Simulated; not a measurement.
The numbers below are computed, except where a source is named.
Exchange energies: the exact (Fock) value of the Kohn-Sham orbitals and density-functional approximations, in hartree. Species: Mc [Rn] 5f14 6d10 7s2 7p3; Ba [Xe] 6s2; Kr3+ [Ar] 3d10 4s2 4p3. Level of theory: non-relativistic Kohn-Sham, exchange-only LDA, spin-polarised, spherical densities, point nucleus (a radial shooting solver on a logarithmic mesh with Libxc functionals). Every spin shell is full or empty, so the densities are truly spherical. Functionals are evaluated on that one density, not self-consistently.

\begin{tabular}{lrrr}
functional & Mc & Ba & Kr3+ \\ \hline
exact & -620.246 & -188.909 & -92.6390 \\
LDA & -600.08 & -180.15 & -87.519 \\
PBE & -618.04 & -188.13 & -92.288 \\
PBEsol & -610.44 & -184.80 & -90.327 \\
revPBE & -618.41 & -188.36 & -92.466 \\
RPBE & -618.56 & -188.46 & -92.532 \\
OPTX & -634.32 & -191.43 & -93.503 \\
AM05 & -600.93 & -180.70 & -87.947 \\
B86b & -619.85 & -188.90 & -92.730 \\
TPSS & -616.94 & -188.29 & -92.570 \\
MVS & -620.17 & -188.98 & -92.689 \\
\end{tabular}

Cost: 3 timed runs behind this took 0.24 to 0.53 s of wall time each, on one thread (processor not recorded).
